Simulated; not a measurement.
The structure below was handed to an optimiser as a first guess. TaO2Cl, start shape: T-shaped, trans Cl/O.

```xyz
4

Ta    -0.5611     0.0000    -0.1574
Cl    -0.5611     0.0000     2.7166
O     -0.5611     0.0000    -2.4018
O      1.6832     0.0000    -0.1574
```
Charge 0, spin multiplicity 1.

### Question
What does the optimisation end at, by PBE-D3(BJ)/def2-TZVP with def2 ECPs, restricted as run?

### Answer
After 10 energy evaluations the energy has fallen by 183.3 kcal/mol and the intended bonds are there, in a shape that is trigonal planar. The end point (C2v): first-order saddle, 135i cm⁻¹. The lowest imaginary mode moves mainly O4, O3. The symmetry of the start probably held the run here.
Followed downhill from there, the structure relaxes by a further 8.30 kcal/mol and now the bonds are those of the previous point, in a shape that is pyramidal, angles summing to 322° (now against before: Cl–Ta 2.32 against 2.37 Å; sorted bond angles differing by up to 17°). The end point (Cs): minimum.

Final distances Ta1–Cl2 2.319 Å, Ta1–O3 1.745 Å, Ta1–O4 1.745 Å; angles at Ta1 105, 108, 108°.

Spin–orbit coupling is left out, which matters for heavy atoms. Bonds are judged by distance (1.2 times the sum of covalent radii, 1.32 for bridging hydrogen, 1.5 where pieces are held stiffly; atoms across a flat four-ring of two O, N, S or halogen bridges, and doubly bridged s-block atoms, are not joined).
